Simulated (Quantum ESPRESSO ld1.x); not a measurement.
All-electron atom: Cf LXXI in [Ar] 3d10.

All-electron calculation, scalar-relativistic Kohn-Sham, revPBE, spin-unpolarised, spherical densities, point nucleus. Program: ld1.x of Quantum ESPRESSO 7.5.

Energy parts (hartree):
part                      energy
total                 -28306.012
kinetic                35222.028
electron-nucleus      -67126.535
Hartree                 3944.407
exchange-correlation    -345.912

Orbitals (lengths in bohr, moments of r in powers of bohr; <r^-3> diverges for s and p1/2):
| orbital | occ. | eigenvalue (hartree) | <r^4> | <r^2> | <r> | <r^-3> |
|---|---|---|---|---|---|---|
| 1s | 2 | -5168.63 | 1.376e-07 | 0.0002168 | 0.01236 | - |
| 2s | 2 | -1129.30 | 0.00001805 | 0.003199 | 0.05176 | - |
| 2p | 6 | -946.983 | 0.00001763 | 0.002969 | 0.04919 | 62950 |
| 3s | 2 | -409.412 | 0.0005858 | 0.01981 | 0.1315 | - |
| 3p | 6 | -358.760 | 0.0007114 | 0.02150 | 0.1362 | 16510 |
| 3d | 10 | -321.588 | 0.0005279 | 0.01769 | 0.1235 | 1738 |

The highest occupied level is 3d at -8750.8 eV. Summed over all electrons, <r^2> = 0.3701 bohr^2, which gives a Langevin (diamagnetic) susceptibility term of -0.293 x 10^-6 cm^3/mol. The density falls to 0.001 e/bohr^3 at r = 0.48 bohr.

The run behind this took 0.67 s of wall time on one thread of Intel Xeon at 2.6 GHz. The host was shared, so the time is rough.
